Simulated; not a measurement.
**Redistribution: CH2BrF + C2H3IO → CH2FI + C2H3BrO**

Species: CH2BrF `FCBr`, singlet; C2H3IO (acetyl iodide) `CC(=O)I`, singlet; CH2FI (fluoroiodomethane) `FCI`, singlet; C2H3BrO (acetyl bromide) `CC(=O)Br`, singlet. The partners trade Br for I; both sit on C, so the bond types are kept.

Shapes, held fixed at every level: PBE0-D4/def2-TZVP. Programs: an electronic-structure code. The zero-point and thermal change to 298 K, harmonic and unscaled (PBE0-D4/def2-TZVP), is -0.4 kJ/mol.

Q: Estimate ΔH(298 K) of this reaction.

A: The highest level, CCSD(T)/def2-TZVPP, gives ΔH(298 K) = -1.6 kJ/mol; the levels span -1.8 to -0.3. That is about zero within the method's error. The column of differences is taken from that level and isn't an error. No measured value is set beside it here. For atoms past krypton def2 sets carry core potentials with scalar relativity. Relativity is left out for Br. Outer-core shells of Br, I are correlated in most correlated rows, in sets that cover them unevenly.

```tsv
level	kind	ΔH(298 K) (kJ/mol)	less CCSD(T)/def2-TZVPP
PBE-D4/def2-TZVPP	GGA	-0.8	+0.8
B3LYP-D4/def2-TZVPP	global hybrid	-1.1	+0.5
BHLYP-D4/def2-TZVPP	global hybrid	-1.8	-0.2
PBE0-D4/def2-TZVPP	global hybrid	-1.6	0.0
B2PLYP/def2-TZVPP	double hybrid	-1.1	+0.5
CCSD/def2-SVP	coupled cluster or CI	-0.3	+1.3
CCSD(T)/def2-TZVPP	coupled cluster or CI	-1.6	0.0
```

Cost: 32 timed runs behind this (inputs of 5 to 7 atoms) took 0.7 s to 2.3 min of wall time each (median 1.9 s), on 2 to 4 threads of Arm Neoverse V1 or Intel Xeon Platinum 8375C (where recorded). Of these: PBE-D4/def2-TZVPP single point (4 runs), 0.75 to 1.6 s each; PBE0-D4/def2-TZVP vibrational analysis (4 runs), 12 to 61 s each. Each time covers all that its run computed. Some hosts were shared with other jobs. The program was a development build.
